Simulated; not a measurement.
Program: an electronic-structure code. Geometries: PBE0-D4/def2-TZVP. ΔE: electronic, gas phase. CCSD(T)/CBS adds triple-zeta CCSD(T) − MP2 to the extrapolated MP2 energy (def2 sets, frozen cores). This one scheme is used for every species. Functionals use def2-TZVPP. B3LYP here is the variant with VWN-RPA as its local correlation; programs differ in this. One conformer a species, not always the lowest. Close contacts that the SMILES don't draw, and that count in the energies: H···Al 2.00 Å in `C[SiH]([AlH2])N[SiH3]`.

Consider the cleavage of the Si–Al bond: `C[SiH]([AlH2])N[SiH3]` + H₂S → `C[SiH](S)N[SiH3]` + `[AlH3]`.

(1) Is it downhill or uphill in electronic energy at CCSD(T)/CBS, and by how much? (An estimate is asked.)

(2) What do these levels give: r2SCAN-D4, B3LYP-D4, ωB97X-V, B2PLYP, PBE, B3LYP, SCS-MP2/def2-TZVPP, CCSD/def2-TZVPP, CCSD(T)/def2-TZVPP, MP2/def2-QZVPP, MP2/CBS(def2), CCSD/CBS(def2)? (Estimate.)

Largest T1 diagnostic among the species: 0.011.

Answers

(1) The program gave: Downhill: ΔE = -63.5 kJ/mol.

(2) The program gave: r2SCAN-D4 -58.5, B3LYP-D4 -64.6, ωB97X-V -63.6, B2PLYP -67.6, PBE -44.9, B3LYP -63.7, SCS-MP2/def2-TZVPP -73.0, CCSD/def2-TZVPP -63.9, CCSD(T)/def2-TZVPP -61.4, MP2/def2-QZVPP -73.9, MP2/CBS(def2) -74.7, CCSD/CBS(def2) -66.0 kJ/mol.

From PBE to PBE0 (25 % exact exchange), in def2-TZVPP and without D4, ΔE moves by −6.0 kJ/mol. In def2-TZVPP, CCSD(T) changes the Hartree–Fock value by +24.7 kJ/mol (the triples alone add +2.5 kJ/mol) and MP2 changes it by +13.4 kJ/mol.

Wall-clock times of runs on species here (3 to 15 atoms): PBE0-D4/def2-TZVPP single point (4 runs), 0.25 to 2.6 s each on 2 threads, plus one NVIDIA H100 GPU for 2 of the runs; PBE0-D4/def2-TZVP relaxation (4 runs), 0.6 to 82 s each on 2 threads, plus one NVIDIA H100 GPU for 2 of the runs. The processor was AMD EPYC 7R13 (where recorded). Some hosts and some GPUs were shared with other jobs. The program was a development build.
